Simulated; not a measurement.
Someone proposes this structure and relaxes it. BH3N (intended: SMILES [BH]N), torsions set: H3-B1-N2-H4 = 180 deg.

```xyz
5

B      0.7982    -0.5174     0.0095
N     -0.4838    -0.0270     0.0000
H      1.7280     0.1964    -0.0222
H     -1.3192    -0.6037     0.0261
H     -0.7232     0.9516    -0.0133
```
Charge 0, spin multiplicity 2.

Level of theory: CAM-B3LYP/def2-TZVP, unrestricted.

After 7 energy evaluations the energy has fallen by 0.42 kcal/mol and the intended bonds are there. The end point (Cs): minimum. The set torsions now read 180°.

Final geometry:
```xyz
5

B      0.7846    -0.4954     0.0048
N     -0.5030    -0.0220     0.0050
H      1.7668     0.1775    -0.0200
H     -1.3117    -0.6212     0.0264
H     -0.7367     0.9610    -0.0162
```

At the end point <S²> = 0.75. Bonds are judged by distance (1.2 times the sum of covalent radii, 1.32 for bridging hydrogen, 1.5 where pieces are held stiffly; atoms across a flat four-ring of two O, N, S or halogen bridges, and doubly bridged s-block atoms, are not joined).
